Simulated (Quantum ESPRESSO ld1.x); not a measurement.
All-electron atom: the manganese ion Mn3+ in [Ar] 3d4 (the NIST ground configuration). All-electron calculation, Dirac Kohn-Sham, LDA (Slater exchange, Perdew-Zunger correlation), spin-unpolarised, spherical densities, point nucleus; open shells fill j = l - 1/2 first. Program: ld1.x of Quantum ESPRESSO 7.5.

Radial electron density D(r) = 4 pi r^2 rho(r):

r (bohr),D(r) (e/bohr)
0.002552,0.8389
0.003244,1.299
0.004124,1.993
0.005243,3.022
0.006665,4.512
0.008473,6.609
0.01077,9.449
0.01369,13.10
0.01741,17.47
0.02213,22.18
0.02813,26.51
0.03576,29.42
0.04546,29.97
0.05779,28.02
0.07347,24.91
0.0934,23.25
0.1187,25.24
0.1509,30.03
0.1919,33.11
0.2439,29.93
0.3101,21.16
0.3942,13.34
0.5011,11.75
0.6371,14.08
0.8099,14.19
1.03,10.25
1.309,5.279
1.664,1.987
2.115,0.5619
2.689,0.1180
3.418,0.01641

D(r) has 3 maxima, at r = 0.0423, 0.195, 0.724 bohr, and minima at 0.0934, 0.470 bohr, inside which lie 2.12, 10.62 electrons.

The run behind this took 1.3 s of wall time on one thread (processor not recorded).
